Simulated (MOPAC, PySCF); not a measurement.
[W(NH2)3(CH3)3], neutral singlet in the gas phase. 

Cartesian coordinates (Å):
```xyz
22

W     -0.0947     0.1087    -0.0812
N     -1.0640     1.7854    -0.4716
H     -1.9336     1.9441    -0.9763
H     -0.6765     2.6657    -0.1404
N      1.3520     1.1151     0.8934
H      1.3262     1.3777     1.8778
H      2.1701     1.5388     0.4577
N     -1.7050    -0.5315    -1.1030
H     -1.9010    -1.5051    -1.3273
H     -2.4578     0.0460    -1.4782
C      1.5211    -0.0310    -1.5178
H      1.1049    -0.4416    -2.4522
H      2.3589    -0.6647    -1.1933
H      1.9007     0.9832    -1.7331
C      0.1662    -2.0808    -0.1767
H      0.2896    -2.4755    -1.1978
H     -0.6220    -2.6510     0.3402
H      1.1150    -2.2505     0.3663
C     -0.5482    -0.4270     1.9689
H     -0.6557     0.4953     2.5663
H      0.2049    -1.0733     2.4421
H     -1.5192    -0.9483     1.9741
```
Charge 0, multiplicity 1.

All levels are single points at this geometry (r2SCAN-D4/def2-SVP); Pople sets use spherical d functions. Orbital energies aren't observables, and empty levels follow the basis.

HF/6-31G* (LANL2DZ on W) in PySCF gives gap (eV) = 11.47.

Q: Estimate the gap (eV) from each of these levels: B3LYP-D3(BJ)/def2-TZVP in PySCF; TPSSh-D3(BJ)/def2-TZVP in PySCF; B3LYP/6-311+G** (LANL2DZ on W) in PySCF; B3LYP/6-31G* (LANL2DZ on W) in PySCF; BP86/6-31G* (LANL2DZ on W) in PySCF; M06-2X/6-31G* (LANL2DZ on W) in PySCF; SVWN5/6-31G* (LANL2DZ on W) in PySCF; PM6 in MOPAC.

A: 
```
level                                    gap (eV)
---------------------------------------  --------
B3LYP-D3(BJ)/def2-TZVP in PySCF              4.40
TPSSh-D3(BJ)/def2-TZVP in PySCF              3.70
B3LYP/6-311+G** (LANL2DZ on W) in PySCF      4.24
B3LYP/6-31G* (LANL2DZ on W) in PySCF         4.31
BP86/6-31G* (LANL2DZ on W) in PySCF          2.68
M06-2X/6-31G* (LANL2DZ on W) in PySCF        7.06
SVWN5/6-31G* (LANL2DZ on W) in PySCF         2.68
PM6 in MOPAC                                 9.87
```
